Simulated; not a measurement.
A set of 12 reactions (redistribution), with CCSD(T)/CBS values in kJ/mol:

| reaction | ΔE |
| --- | --- |
| `C[SiH2]C[SiH2]F` + `[O]=[Nb]([OH])([OH])[F]` → `C[SiH2]C[SiH2]O` + `[O]=[Nb]([OH])([F])[F]` | 17.7 |
| `C[SiH2]C[SiH2]F` + `[CH3][AlH][Te][SiH3]` → `C[SiH2][Te][SiH3]` + `[CH3][AlH][CH2][SiH2]F` | 53.8 |
| `[CH3][Nb]([NH2])(=[O])[Cl]` + `F[Si@H]1O[C@@H]1Cl` → `[NH2][Nb](=[O])([Cl])[Cl]` + `C[C@H]1O[Si@H]1F` | -201.9 |
| `C[SiH2]C[SiH2]F` + `C#CO[CH2][AlH][OH]` → `[OH][AlH][CH2]O[SiH2]F` + `C#CC[SiH2]C` | -131.8 |
| `C[SiH2]C[SiH2]F` + `CBC(F)S` → `F[SiH2]C(F)S` + `CBC[SiH2]C` | 19.6 |
| `C[SiH2]C[SiH2]F` + `F[SiH](F)F` → `F[SiH2]C[SiH2]F` + `C[SiH](F)F` | 11.5 |
| `C=CC[SiH2]Cl` + `C=C[SiH2][GeH3]` → `C=C[SiH2][SiH2]Cl` + `C=C[CH2][GeH3]` | 34.2 |
| `[CH3][Nb]([NH2])(=[O])[Cl]` + `[OH][Zr]12345678([F])([C@H]9[C@@H]1[C@@H]2[C@@H]3[C@H]94)[C@H]1[C@@H]5[C@@H]6[C@@H]7[C@H]18` → `[CH3][Nb]([NH2])(=[O])[OH]` + `[F][Zr]12345678([Cl])([C@H]9[C@@H]1[C@@H]2[C@@H]3[C@H]94)[C@H]1[C@@H]5[C@@H]6[C@@H]7[C@H]18` | -25.6 |
| `CC1=[N+](C)[Sn-]([CH3])[N]1C` + `CB(C)Cl` → `[CH3][Sn][CH3]` + `CC1=[N+](C)[B-](C)(Cl)N1C` | 41.5 |
| `C[SiH2]C[SiH2]F` + `C[CH2][GeH3]` → `CC[SiH2]F` + `C[SiH2][CH2][GeH3]` | 4.0 |
| `C[SiH2]C[SiH2]F` + `CC(=O)[O][GeH3]` → `CC(=O)O[SiH2]F` + `C[SiH2][CH2][GeH3]` | -46.1 |
| `C[Si](F)(Cl)I` + `C#[C][Al]([Cl])[Cl]` → `C#C[Si](C)(F)Cl` + `[Cl][Al]([Cl])[I]` | -41.8 |

Calculated with an electronic-structure code (gas phase, PBE0-D4/def2-TZVP geometries, no zero-point term in ΔE). CBS: MP2 limit from def2 TZ/QZ plus the TZ coupled-cluster correction, frozen cores. This one scheme is used for every species. DFT in def2-TZVPP. def2 core potentials past Kr. For Ge, I, Nb, Sn, Te, Zr outer-core shells are correlated without core-valence functions, which leaves a few kJ/mol of doubt a bond. Scalar relativity is left out up to krypton. Each species was taken in one conformer, which may not be the lowest. Close contacts that the SMILES don't draw, and that count in the energies: S···B 2.17 Å in `CBC(F)S`.

Q: Give the mean, mean absolute and largest difference (level minus CCSD(T)/CBS, kJ/mol) for: PBE-D4, ωB97X-V, ωB97M-V, B2PLYP, PBE, r2SCAN, MP2/def2-TZVPP, SCS-MP2/def2-TZVPP, CCSD/def2-TZVPP, HF/def2-QZVPP, SCS-MP2/def2-QZVPP, HF/CBS(def2), MP2/CBS(def2), CCSD/CBS(def2). (Best estimate.)

A: the program gave:
| level | mean | mean absolute | largest |
| --- | --- | --- | --- |
| PBE-D4 | 2.5 | 6.7 | 23.4 |
| ωB97X-V | -0.1 | 3.4 | 9.9 |
| ωB97M-V | 0.5 | 3.5 | 8.1 |
| B2PLYP | -0.2 | 2.4 | 6.4 |
| PBE | 3.0 | 6.7 | 22.6 |
| r2SCAN | 2.6 | 4.4 | 17.0 |
| MP2/def2-TZVPP | -0.7 | 3.0 | -10.3 |
| SCS-MP2/def2-TZVPP | -1.2 | 2.6 | -7.4 |
| CCSD/def2-TZVPP | -0.9 | 1.9 | -6.7 |
| HF/def2-QZVPP | -3.9 | 7.3 | -20.7 |
| SCS-MP2/def2-QZVPP | -1.4 | 2.2 | -7.9 |
| HF/CBS(def2) | -3.9 | 7.4 | -20.8 |
| MP2/CBS(def2) | -0.9 | 2.1 | -10.2 |
| CCSD/CBS(def2) | -1.1 | 1.4 | -6.6 |

The largest T1 diagnostic in the set is 0.022, for `[O]=[Nb]([OH])([OH])[F]` (customary mark 0.02).

CCSD(T)/CBS is a level of theory with its own doubt, and the functionals carry their triple-zeta basis error, so these figures describe this set and don't rank the functionals.

Wall-clock times of runs on species here (4 to 24 atoms): PBE-D4/def2-TZVPP single point (40 runs), 1.3 to 14 s each on 2 to 11 threads, plus one NVIDIA H100 GPU for 7 of the runs; B97M-V/def2-TZVPP single point (29 runs), 4.1 to 19 s each on 2 to 11 threads, plus one NVIDIA H100 GPU for 4 of the runs; wB97M-V/def2-TZVPP single point (40 runs), 3.4 to 29 s each on 2 to 11 threads, plus one NVIDIA H100 GPU for 7 of the runs; MP2/def2-QZVPP single point (38 runs), 3.4 to 44 s each on 2 to 11 threads, plus one NVIDIA H100 GPU for 7 of the runs; CCSD(T)/def2-QZVPP single point (2 runs), 23 to 43 s each on one NVIDIA H100 GPU, with 2 threads; PBE0-D4/def2-TZVP vibrational analysis (25 runs), 37 s to 4.9 min each on 2 to 4 threads, plus one NVIDIA H100 GPU for one of the runs. They ran on various AMD EPYC, Arm Neoverse and Intel Xeon processors (where recorded). Some hosts and some GPUs were shared with other jobs. The program was a development build.
